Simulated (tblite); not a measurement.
C3H15N2PSi2.
Geometry (GFN2-xTB, Å), atoms numbered from 1 in this order:
```xyz
23
C3H15N2PSi2 angstrom
C     -3.052    0.830   -0.493
N     -2.274   -0.369   -0.700
Si    -0.760   -0.665    0.089
N     -0.916   -0.807    1.808
P     -0.055   -2.598   -0.825
C      0.602    0.651   -0.183
C      1.998    0.103    0.104
Si     3.366    1.379   -0.222
H     -2.966    1.124    0.551
H     -4.103    0.637   -0.715
H     -2.714    1.668   -1.113
H     -2.384   -0.726   -1.638
H     -1.449   -1.574    2.189
H     -1.057    0.021    2.365
H      0.628   -2.997    0.302
H     -1.181   -3.310   -0.462
H      0.562    1.005   -1.214
H      0.412    1.518    0.450
H      2.038   -0.237    1.141
H      2.156   -0.787   -0.514
H      4.677    0.807    0.087
H      3.330    1.800   -1.625
H      3.137    2.553    0.627
```

All values are computed: GFN2-xTB (tblite) harmonic vibrations without scaling, gas phase. The method is semi-empirical: single wavenumbers can be off by several per cent or more. Modes of hydrogen on phosphorus and silicon can be 10 to 20 % off. One conformer, not necessarily the lowest.

Harmonic wavenumbers (cm⁻¹): 34.9, 47.0, 58.4, 85.8, 99.6, 121.6, 131.9, 137.7, 145.2, 175.3, 185.5, 197.3, 229.7, 263.1, 328.1, 462.9, 471.8, 511.0, 524.0, 537.0, 677.9, 683.6, 698.9, 704.3, 760.4, 776.7, 784.9, 795.6, 796.7, 815.4, 832.6, 893.0, 1059.8, 1065.1, 1069.4, 1107.8, 1147.7, 1153.5, 1194.0, 1266.7, 1312.9, 1354.1, 1419.2, 1480.0, 1481.4, 1491.7, 1501.9, 1508.1, 2236.1, 2249.7, 2261.0, 2323.9, 2415.1, 2906.4, 2935.2, 2963.8, 2973.5, 2975.5, 2979.6, 3028.3, 3435.1, 3457.0, 3494.4.

A = 1430, B = 603.5, C = 505.6 MHz; mass 166.051 u (most abundant isotopes); point group C1, symmetry number 1.

Task: What is the zero-point energy?

Result: Half the sum of the wavenumbers: 38608 cm⁻¹ = 110.39 kcal/mol.

Task: Give the ideal-gas entropy at 200 K and 1 bar in the rigid-rotor, harmonic-oscillator model (classical rotation).

Result: Translation 39.27, rotation 29.79, vibration 36.38: S = 105.4 cal/(mol K).

Task: And Cp and H(200 K) − H(0)?

Result: Cp = 41.67 cal/(mol K), of which vibrations give 33.72 (their classical limit is 63 R = 125.2); H(200 K) − H(0) = 5.38 kcal/mol without the zero-point energy, 3.79 from vibrations.

Task: How do the functions run with temperature in this model?

Result: 
```json
{"T (K)": "100", "S (cal/(mol K))": "81.4", "Cp (cal/(mol K))": "28.8", "H − H(0) (kcal/mol)": "1.84", "G − H(0) (kcal/mol)": "-6.30", "ln q(vib)": "3.74"}
{"T (K)": "300", "S (cal/(mol K))": "124.7", "Cp (cal/(mol K))": "54.0", "H − H(0) (kcal/mol)": "10.17", "G − H(0) (kcal/mol)": "-27.24", "ln q(vib)": "13.32"}
{"T (K)": "500", "S (cal/(mol K))": "157.3", "Cp (cal/(mol K))": "74.0", "H − H(0) (kcal/mol)": "23.09", "G − H(0) (kcal/mol)": "-55.55", "ln q(vib)": "21.49"}
{"T (K)": "800", "S (cal/(mol K))": "196.6", "Cp (cal/(mol K))": "93.1", "H − H(0) (kcal/mol)": "48.39", "G − H(0) (kcal/mol)": "-108.85", "ln q(vib)": "32.17"}
{"T (K)": "1000", "S (cal/(mol K))": "218.3", "Cp (cal/(mol K))": "101.7", "H − H(0) (kcal/mol)": "67.91", "G − H(0) (kcal/mol)": "-150.39", "ln q(vib)": "38.49"}
```

q(vib) and H(0) count from the zero-point level.

Task: Which modes carry the vibrational entropy at 200 K?

Result: 34.9 cm⁻¹: 4.74; 47.0 cm⁻¹: 4.15; 58.4 cm⁻¹: 3.73; 85.8 cm⁻¹: 2.98; 99.6 cm⁻¹: 2.69; 121.6 cm⁻¹: 2.32 cal/(mol K); the other 57 give 15.78 together.

Task: What must be added to the electronic energy to get the Gibbs energy at 200 K and 1 bar?

Result: ZPE + [H(200 K) − H(0)] − T·S = 110.39 + 5.38 − 21.09 = 94.68 kcal/mol.

Hindered rotation and anharmonicity are outside this model. Other conformers, if any are populated, would add a mixing term that is left out. The structure is chiral; the term R ln 2 for an equal mix with its mirror image is left out.

Time and hardware: the GFN2-xTB harmonic vibrations run behind this (23 atoms in its input) took 2.3 s of wall time on one thread of Arm Neoverse N1. The host was shared with other jobs, which can slow a run.
